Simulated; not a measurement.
Polarisabilities and homonuclear dispersion coefficients (atomic units). All-electron calculation, scalar-relativistic Kohn-Sham, LDA (Slater exchange, Perdew-Wang correlation), spin-polarised, spherical densities, finite nucleus; open shells are filled with parallel spins first (spin-orbit coupling, left out, can overturn this in heavy ions); Fermi nuclear charge, rms radius of each element as measured or else 0.836 A^(1/3) + 0.57 fm. Program: a radial shooting solver on a logarithmic mesh with Libxc functionals. Response by self-consistent Sternheimer equations with the Hartree and adiabatic LDA kernel, the relativistic mass of each level held fixed and spin-orbit coupling left out. For heavy and open-shell atoms this level of theory can miss by tens of per cent. "Uncoupled" leaves out the induced potential. Quadrupole and octupole values are given only where no p, d or f shell is open.

| species | configuration | alpha1 (bohr^3) | alpha1, uncoupled | alpha2 (bohr^5) | alpha3 (bohr^7) | C6 | C8 | recommended alpha1 |
|---|---|---|---|---|---|---|---|---|
| No+ | [Rn] 5f14 7s1 | 41.62 | 66.13 | 549.5 | 5664 | 341.7 | 18590 | - |
| V+ | [Ar] 3d4 | 18.22 | 22.02 | - | - | 69.46 | - | - |
| Pu3+ | [Rn] 5f5 | 9.707 | 20.68 | - | - | - | - | - |
| Au+ | [Xe] 4f14 5d10 | 14.24 | 24.77 | 140.5 | 753.6 | 106.7 | 2707 | - |
| Li | [He] 2s1 | 143.6 | 165.5 | 1715 | 46490 | 1142 | 89170 | 164.113 +/- 0.0005 |
| Rh2+ | [Kr] 4d7 | 7.723 | 11.53 | - | - | 41.36 | - | - |
| Ta | [Xe] 4f14 5d3 6s2 | 77.30 | 160.4 | - | - | 967.6 | - | 74 +/- 20 |

Recommended values: Schwerdtfeger and Nagle, table of static dipole polarisabilities (2023 update), measured or computed.

Cost: 7 timed runs behind this took 0.16 to 2.6 s of wall time each (median 2 s), on one thread (processor not recorded).
